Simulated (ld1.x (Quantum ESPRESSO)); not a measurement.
**Logarithmic derivatives: scandium, RRKJ**

```json
{
  "Element": "Sc (Z = 21)",
  "Generator": "ld1.x (Quantum ESPRESSO) 7.5",
  "Type": "norm-conserving RRKJ (Kleinman–Bylander form)",
  "Functional": "PBEsol",
  "Relativity": "scalar-relativistic",
  "Frozen core": "[Ne]",
  "Valence charge": "11",
  "Reference configuration": "3s2 3p6 3d1 4s2 4p0",
  "Partial waves": "3s (bound): rc 1.05 bohr; 3p (bound): rc 1.45 bohr; 3d (bound): rc 1.35 bohr",
  "Local potential": "all-electron potential smoothed inside 1.25 bohr (lloc = -1)",
  "Core correction": "none",
  "rho0": "0.02"
}
```

Occupied shells without a wave of their own: 4s. They enter only through the test configuration that unscreens the potential.

The phase is arctan(r·u′/u) with u = r·R(r), unwrapped; energies in Ry, scanned from -6 to 5 Ry. A pole is an energy at which the radial function vanishes at the test radius. The pseudo phase is shifted by a multiple of π to meet the all-electron one at the reference energy, and phase errors are pseudo minus all-electron; the curves can meet again beyond the range given. Levels narrower than the energy grid can be missing from the lists of poles.

| channel | radius (bohr) | reference energy (Ry) | poles, all-electron | poles, pseudo | unbroken range about the reference energy with phases within 0.05 rad | phase error 1 Ry above the reference energy (rad) |
| --- | --- | --- | --- | --- | --- | --- |
| s | 1.61 | -4.03 | -2.62 | -2.62 | below 3.7 | -0.000 |
| p | 1.61 | -2.47 | -0.75 | -0.76 | the whole range | -0.000 |
| d | 1.61 | -0.24 | 1.85 | 1.89 | the whole range | +0.003 |

Phases in the d channel:

```
E (Ry)  all-electron  pseudo
 -6.00         1.303   1.304
 -5.74         1.296   1.297
 -5.48         1.288   1.289
 -5.22         1.280   1.281
 -4.96         1.271   1.272
 -4.70         1.261   1.262
 -4.44         1.250   1.251
 -4.18         1.238   1.239
 -3.92         1.224   1.225
 -3.66         1.208   1.209
 -3.40         1.190   1.191
 -3.14         1.169   1.170
 -2.88         1.144   1.145
 -2.62         1.114   1.115
 -2.36         1.077   1.079
 -2.10         1.031   1.032
 -1.84         0.971   0.972
 -1.58         0.890   0.891
 -1.32         0.776   0.778
 -1.06         0.609   0.611
 -0.80         0.357   0.358
 -0.54        -0.006  -0.005
 -0.28        -0.428  -0.428
 -0.02        -0.790  -0.790
  0.24        -1.043  -1.042
  0.50        -1.211  -1.209
  0.76        -1.326  -1.324
  1.02        -1.410  -1.406
  1.28        -1.473  -1.469
  1.54        -1.523  -1.518
  1.80        -1.564  -1.559
  2.06        -1.599  -1.593
  2.32        -1.630  -1.623
  2.58        -1.658  -1.650
  2.84        -1.685  -1.675
  3.10        -1.709  -1.698
  3.36        -1.734  -1.720
  3.62        -1.758  -1.742
  3.88        -1.783  -1.764
  4.14        -1.809  -1.787
  4.40        -1.837  -1.810
  4.66        -1.867  -1.835
  4.92        -1.901  -1.862
```

The run behind this took 4.1 s (wall time) on one thread (processor not recorded).
